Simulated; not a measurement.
All-electron atom: Pa8+ in [Hg] 6p3. Method: Dirac Kohn-Sham, Wu-Cohen GGA, spin-unpolarised, spherical densities, finite nucleus; open shells fill j = l - 1/2 first; Fermi nuclear charge, rms radius 5.6995 fm; computed with a radial shooting solver on a logarithmic mesh with Libxc functionals.

Normalised radial functions P(r) = r R(r) (large component), r in bohr:

r,6s1/2
0.0008493,0.0626
0.001142,0.0757
0.001523,0.0899
0.002031,0.1050
0.002709,0.1198
0.003642,0.1328
0.004858,0.1397
0.006479,0.1362
0.008642,0.1164
0.01162,0.0725
0.0155,0.0040
0.02067,-0.0841
0.02757,-0.1697
0.03706,-0.2106
0.04943,-0.1535
0.06593,0.0161
0.08794,0.2228
0.1182,0.2872
0.1577,0.0626
0.2103,-0.3031
0.2805,-0.3819
0.3771,0.0665
0.503,0.5590
0.6709,0.4123
0.8948,-0.3611
1.203,-0.9933
1.605,-0.9149
2.14,-0.4432
2.854,-0.1104
3.838,-0.0113
5.119,-0.0004

6s1/2: eigenvalue -137.05 eV, 5 radial nodes at r = 0.0157, 0.0645, 0.166, 0.365, 0.792 bohr, <r> = 1.40 bohr, 90 % of the charge inside 1.96 bohr.

The calculation behind this took 0.23 s of wall time on one thread of Arm Neoverse N1. The host was shared with other jobs, which can slow a run.
